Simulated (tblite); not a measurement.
Compound: C4H9NOSi2 (charge +1 and doublet state).
Bonds: O1–C2 (double), C2–C3, C3–C4 (double), C4–Si5, Si5–N6, N6–C7, C7–Si8. Hydrogens: H9 on C2; H10, H11 on Si5; H12 on N6; H13, H14 on C7; H15, H16, H17 on Si8.

A start from a force field or distance geometry was refined with GFN2-xTB geometry optimisation, gas phase (tblite 0.8.0). Values at the start:

```tsv
coordinate	start
O1=C2	1.278 Å
C2–C3	1.406 Å
C2–H9	1.075 Å
C3=C4	1.314 Å
C4–Si5	1.827 Å
Si5–N6	1.745 Å
Si5–H10	1.486 Å
N6–C7	1.390 Å
N6–H12	1.023 Å
C7–Si8	1.884 Å
C7–H13	1.116 Å
Si8–H15	1.486 Å
O1–C2–C3	119.8°
C2–C3–C4	167.8°
C3–C4–Si5	118.1°
C4–Si5–N6	108.1°
Si5–N6–C7	120.2°
N6–C7–Si8	106.7°
```

**Question.** How do these coordinates change at the GFN2-xTB level?

**Answer.** 
```csv
coordinate,GFN2-xTB (Å or °),change
C7–Si8,2.082,+0.198
C3=C4,1.210,-0.104
O1=C2,1.199,-0.079
Si5–N6,1.785,+0.040
C2–C3,1.438,+0.032
C4–Si5,1.859,+0.032
C7–H13,1.087,-0.029
Si5–H10,1.457,-0.029
C2–H9,1.102,+0.027
Si8–H15,1.460,-0.026
N6–C7,1.369,-0.021
N6–H12,1.011,-0.012
C3–C4–Si5,178.1,+60.0
Si5–N6–C7,128.2,+8.0
C4–Si5–N6,101.8,-6.3
C2–C3–C4,173.1,+5.3
N6–C7–Si8,111.6,+4.9
O1–C2–C3,122.1,+2.3
```

The energy falls by 205.9 kJ/mol over 296 L-BFGS steps, the largest force on an atom goes from 7.10 to 0.008 eV/Å, and the atoms move by 2.055 Å rms after alignment. The bond that changes most is C7–Si8 (ends: carbon bonded to N, Si and 2 H; silicon bonded to C and 3 H), which lengthens by 0.198 Å. Bonds longer at the end by more than 0.005 Å: 5 of 16; shorter: 11. Among the dihedrals that turn most is Si5–N6–C7–Si8, from 179° to 90°. Rotational constants go from 7542, 376.9, 369.6 to 1542, 923.2, 596.6 MHz.

The run took 2.2 s wall on Arm Neoverse V2, one thread, shared host with 96 logical CPUs at a one-minute load of 29.

GFN2-xTB frequencies show an imaginary mode (22i cm⁻¹), so the point is no minimum at that level. 3 starts were optimised and ended at 0.00, 1.23 and 1.57 kcal/mol (GFN2-xTB); the lowest of these is shown.

One conformer stands for the species.

These are computed values.
